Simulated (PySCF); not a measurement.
FOS, doublet, geometry from GFN2-xTB; TPSS/aug-cc-pVDZ (PySCF).

This input is right and runs as meant.

The PySCF input:
```python
from pyscf import gto, scf, dft

mol = gto.M(
    atom='''
O    -1.195029   -0.511793    0.028757
S    -0.140285    0.464799    0.000719
F     1.311644   -0.371382   -0.026840
''',
    basis='aug-cc-pvdz',
    charge=0,
    spin=1,
    verbose=4,
)

mf = dft.UKS(mol)
mf.xc = 'tpss'
mf.kernel()
```

It converges to -573.27719 Eh.

Edit:
```diff
     charge=0,
-    spin=1,
+    spin=2,
 )
```

Question: What does the program do after this edit?

Answer: spin was given the multiplicity 2S+1, but PySCF reads 2S. The program stops before any SCF cycle: `RuntimeError: Electron number 33 and spin 2 are not consistent`.

Edit:
```diff
     charge=0,
-    spin=1,
 )
```

Question: Predict the outcome of the edited job.

Answer: spin was left out for an open shell. The program stops before any SCF cycle: `RuntimeError: Electron number 33 and spin 0 are not consistent`.

Edit:
```diff
 mf = dft.UKS(mol)
-mf.xc = 'tpss'
+mf.func = 'tpss'
 mf.kernel()
```

Question: Predict the outcome of the edited job.

Answer: The functional was set on a name that is no attribute, so the default LDA ran. The run ends without an error, but with the wrong result: -570.71650 Eh against -573.27719 Eh for the correct input (2.56 Eh). Signs: functional in use LDA,VWN in place of tpss.

Edit:
```diff
 mf.xc = 'tpss'
-mf.kernel()
+mf.kernel
+print('E =', mf.e_tot)
```

Question: Predict the outcome of the edited job.

Answer: mf.kernel was named but not called. No SCF is run; the script ends without an error and prints an energy of 0.
